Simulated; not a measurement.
Reactions of `CO[B]([AlH2])[SiH3]`.

Calculated with an electronic-structure code (gas phase, PBE0-D4/def2-TZVP geometries, no zero-point term in ΔE). CBS: MP2 limit from def2 TZ/QZ plus the TZ coupled-cluster correction, frozen cores. This one scheme is used for every species, atoms too. No spin–orbit coupling; open shells (•) take unrestricted orbitals. Spin–orbit coupling would lower the free atoms: a little for Al, B, C, O, Si. def2 core potentials past Kr. For I outer-core shells are correlated without core-valence functions, so the limit isn't a true one: a few kJ/mol of doubt a bond, and 10 to 20 or more in all where bonds break to atoms. Each species was taken in one conformer, which may not be the lowest.

```tsv
reaction	MP2/CBS(def2) (kJ/mol)	CCSD(T)/CBS(def2) (kJ/mol)
`CO[B]([AlH2])[SiH3]` + `CO[SiH3]` → `CO[SiH2][AlH2]` + `COB[SiH3]`	-32	-33
`CO[B]([AlH2])[SiH3]` + `C=C(N)Cl` → `COB([SiH3])Cl` + `C=[C](N)[AlH2]`	-208	-198
`CO[B]([AlH2])[SiH3]` + H–F → `F[B]([AlH2])[SiH3]` + CH₃OH	23	18
`CO[B]([AlH2])[SiH3]` + `C[SiH](C)I` → `C[SiH](C)[AlH2]` + `COB([SiH3])I`	-3	-3
`CO[B]([AlH2])[SiH3]` + `CNCSC` → `CO[B](C)[AlH2]` + `CNCS[SiH3]`	-137	-128
`CO[B]([AlH2])[SiH3]` + CH₄ → `CO[B](C)[AlH2]` + SiH₄	-21	-17
`CO[B]([AlH2])[SiH3]` → Al• + B• + C• + 8 H• + O• + Si•	4267	4246
`CO[B]([AlH2])[SiH3]` + `N[SiH3]` → `[AlH2][NH][SiH3]` + `COB[SiH3]`	-160	-151
`CO[B]([AlH2])[SiH3]` + `N=C[SiH3]` → `[AlH2]/[N]=C\[SiH3]` + `COB[SiH3]`	-133	-122
`CO[B]([AlH2])[SiH3]` → `BCO[SiH2][AlH2]`	10	17
```

Largest T1 diagnostic: 0.018, for Al•.

Wall times of runs on species here (2 to 14 atoms): PBE0-D4/def2-TZVP relaxation (23 runs), 0.76 s to 1.7 min each; PBE0-D4/def2-TZVP vibrational analysis (16 runs), 1.2 s to 3.6 min each. They ran on 2 to 4 threads of various AMD EPYC, Arm Neoverse and Intel Xeon processors (where recorded). Some hosts were shared, and the program was a development build.
